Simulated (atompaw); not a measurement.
## Pseudopotential generation for Zn: PAW (atompaw), PBEsol, scalar-relativistic.

* Element: zinc
* Generator: atompaw 4.2.0.5
* Type: PAW
* Functional: PBEsol
* Relativity: scalar-relativistic
* Frozen core: [Ar]
* Valence charge: 12
* Reference configuration: 3d10 4s1.75 4p0.25
* Partial waves: 4s (bound): rc 2.65 bohr; 4s channel at 2.25 Ry: rc 2.60 bohr; 4p (bound): rc 2.65 bohr; 4p channel at 2.85 Ry: rc 2.65 bohr; 3d (bound): rc 0.90 bohr; 3d channel at -0.05 Ry: rc 0.90 bohr
* Local potential: troulliermartins scheme with l = 3 at 0 Ry, radius 1.95 bohr
* Core correction: smooth core density matched at 1.60 bohr
* Augmentation charge: besselshape compensation charge, radius 2.45 bohr; PAW radius 2.65 bohr; waves and projectors: custom polynom vanderbiltortho

Question: Does the generator finish with these settings?

Answer: No. atompaw 4.2.0.5 stopped with "atompaw: The overlap operator has at least one negative eigenvalue!": the overlap operator built from these waves and projectors is not positive definite.

Cost: the atompaw run behind this lasted 8.3 s of wall time on one thread (processor not recorded).
